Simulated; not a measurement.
F6In2, singlet, at a GFN2-xTB geometry (such geometries of metal compounds can be far from the true shape) (core potentials on In). Base run: HF/def2-SV(P).

The program was given this input:
Input:
```yaml
crystal:
  periodic: [false, false, false]
  atoms:
    - {symbol: In, position_ang: [1.74099169, -0.01457952, -0.01075357]}
    - {symbol: In, position_ang: [-1.74099169, 0.01457952, 0.01075357]}
    - {symbol: F, position_ang: [0.01100929, 1.31810804, -0.00467725]}
    - {symbol: F, position_ang: [2.57153792, 0.70450355, 1.59715992]}
    - {symbol: F, position_ang: [2.53945477, -0.74730434, -1.62872896]}
    - {symbol: F, position_ang: [-0.01100929, -1.31810804, 0.00467725]}
    - {symbol: F, position_ang: [-2.55148641, -0.69320596, 1.63384055]}
    - {symbol: F, position_ang: [-2.55950628, 0.73600675, -1.60227151]}
basis:
  gaussian:
    orbitals: def2-SV_P_.json
hamiltonian:
  xc: hf
```
The basis file holds def2-SV(P) in the JSON format of the Basis Set Exchange.

Variants of this job, named by their change:

| change | ΔE vs base (kcal/mol) | <S^2> |
|---|---|---|
| base | 0.000 | 0.000 |
| charge = -1; multiplicity = 2; reference = restricted open-shell | (withheld) | 0.750 |
| reference = unrestricted | 0.000 | 0.000 |
| charge = 0; multiplicity = 5 | 255.2 | 6.016 |
| charge = 1; multiplicity = 4 | (withheld) | (withheld) |
| charge = 1; multiplicity = 4; reference = restricted open-shell | 380.2 | 3.750 |
| charge = 0; multiplicity = 3 | (withheld) | (withheld) |
| charge = 2; multiplicity = 1 | 872.9 | 0.000 |
| charge = 1; multiplicity = 2 | 295.9 | 0.754 |
| charge = -1; multiplicity = 2 | -14.64 | 0.759 |

**Question.** Complete the blanks.

**Answer.** 
- charge = -1; multiplicity = 2; reference = restricted open-shell, ΔE vs base (kcal/mol): -13.47
- charge = 1; multiplicity = 4, ΔE vs base (kcal/mol): 374.4
- charge = 1; multiplicity = 4, <S^2>: 3.759
- charge = 0; multiplicity = 3, ΔE vs base (kcal/mol): 126.0
- charge = 0; multiplicity = 3, <S^2>: 2.008

All states are at the same geometry, so the differences are vertical. Another spin state of an ion may lie lower. Anions depend strongly on diffuse functions, and one that lies above the neutral species isn't bound at this level. A row whose <S^2> is well above S(S+1) is a mixture of spin states.
